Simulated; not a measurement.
`O[SiH2][SiH]([SiH3])S` + `OCO` → `OCO[SiH2]O` + `[SiH3][SiH2]S`  (cleavage of the Si–Si bond)

Gas-phase electronic energies from the program, PBE0-D4/def2-TZVP geometries. CBS: MP2 limit from def2 TZ/QZ plus the TZ coupled-cluster correction, frozen cores. This one scheme is used for every species. Functionals use def2-TZVPP. One conformer a species, not always the lowest.

`O[SiH2][SiH]([SiH3])S`:

Cartesian coordinates in Å:
```
O -2.178 -1.430 0.869
Si -0.825 -0.578 1.302
Si -0.204 0.551 -0.648
Si 2.045 1.185 -0.610
S -0.447 -0.857 -2.253
H -2.551 -2.039 1.508
H -1.109 0.355 2.431
H 0.263 -1.496 1.746
H -1.055 1.761 -0.843
H 2.462 1.719 -1.934
H 2.246 2.242 0.418
H 2.894 0.012 -0.271
H -1.542 -1.423 -1.714
```

`OCO`:

```xyz
7

O     0.979   -0.589   -0.425
C    -0.331   -0.183   -0.160
O    -0.397    0.910    0.707
H     1.434    0.142   -0.854
H    -0.828   -1.066    0.255
H    -0.852    0.138   -1.068
H    -0.006    0.647    1.545
```

`OCO[SiH2]O`:

Cartesian coordinates in Å:
```
O 1.161 -0.509 1.183
C 1.371 0.060 -0.079
O 0.297 0.854 -0.487
Si -1.208 0.205 -0.697
O -1.969 -0.147 0.710
H 1.158 0.201 1.833
H 2.261 0.698 -0.088
H 1.517 -0.785 -0.760
H -1.039 -1.025 -1.519
H -2.020 1.240 -1.362
H -1.529 -0.793 1.266
```

`[SiH3][SiH2]S`:

Cartesian coordinates in Å:
```
Si -0.759 1.334 0.224
Si 0.722 -0.458 -0.025
S -0.475 -2.153 -0.560
H -1.486 1.575 -1.050
H 0.002 2.559 0.589
H -1.743 1.035 1.297
H 1.727 -0.165 -1.083
H 1.458 -0.710 1.243
H 0.553 -3.016 -0.635
```

Q: Is it downhill or uphill in electronic energy at CCSD(T)/CBS, and by how much? (Best estimate.)

A: the program gave: Downhill: ΔE = -108.8 kJ/mol.

Q: What do these levels give: r2SCAN-D4, HF/def2-TZVPP, CCSD(T)/def2-TZVPP, HF/def2-QZVPP, MP2/def2-QZVPP, CCSD/CBS(def2)? (Best estimate.)

A: the program gave: r2SCAN-D4 -105.1, HF/def2-TZVPP -133.4, CCSD(T)/def2-TZVPP -111.5, HF/def2-QZVPP -135.2, MP2/def2-QZVPP -114.8, CCSD/CBS(def2) -112.0 kJ/mol.

Largest T1 diagnostic among the species: 0.013.

From PBE to PBE0 (25 % exact exchange), in def2-TZVPP and without D4, ΔE moves by −6.8 kJ/mol. The D4 term adds +5.3 kJ/mol with B3LYP and +3.3 kJ/mol with PBE0; it sums over pairs of atoms, weighted by their polarisabilities, and B3LYP, whose exchange is more repulsive, gets the larger term.

B3LYP here is the variant with VWN-RPA as its local correlation; programs differ in this.

Wall times of runs on species here (7 to 13 atoms): CCSD(T)/def2-QZVPP single point, 3.1 s on one NVIDIA H100 GPU, with 2 threads; PBE0-D4/def2-TZVPP single point (4 runs), 1 to 6 s each on 2 to 4 threads; r2SCAN-D4/def2-TZVPP single point (4 runs), 1.9 to 8 s each on 2 to 4 threads; PBE0-D4/def2-TZVP relaxation (4 runs), 6 to 68 s each on 2 to 4 threads; PBE0-D4/def2-TZVP vibrational analysis, 1.8 min on 2 threads; CCSD(T)/def2-TZVPP single point (4 runs), 12 s to 16 min each on 2 to 4 threads. They ran on AMD EPYC 7R13 or Arm Neoverse V1. The hosts and some GPUs were shared with other jobs. The program was a development build.
